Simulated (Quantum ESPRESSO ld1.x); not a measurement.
Ac III, configuration [Rn] 7s1. Calculated with ld1.x of Quantum ESPRESSO 7.5: scalar-relativistic Kohn-Sham, exchange-only LDA, spin-polarised, spherical densities, point nucleus; open shells are filled with parallel spins first.

Radial electron density D(r) = 4 pi r^2 rho(r):

```
   r/bohr * D(r) (the largest magnitude, 170, reaches the edge; | marks zero)
 0.000904 |    *
 0.001245 |       *
 0.001701 |           *
 0.002324 |                *
   0.0032 |                       *
 0.004372 |                              *
  0.00602 |                                    *
 0.008225 |                                        *
  0.01133 |                                       *
  0.01547 |                                    *
  0.02114 |                                    *
  0.02911 |                                            *
  0.03977 |                                                      *
  0.05477 |                                                    *
  0.07482 |                                           *
    0.103 |                                                 *
   0.1408 |                                                  *
   0.1923 |                                  *
   0.2648 |                                  *
   0.3618 |                                 *
   0.4983 |                *
   0.6807 |           *
   0.9374 |       *
    1.281 |   *
     1.75 | *
    2.409 |*
    3.292 *
    4.533 *
    6.193 *
    8.528 *
```

D(r) has 4 maxima, at r = 0.00913, 0.0445, 0.124, 0.308 bohr, and minima at 0.0182, 0.0785, 0.220 bohr, inside which lie 1.85, 10.89, 30.13 electrons.

Timing: the run behind this needed 0.97 s of wall time on one thread (processor not recorded).
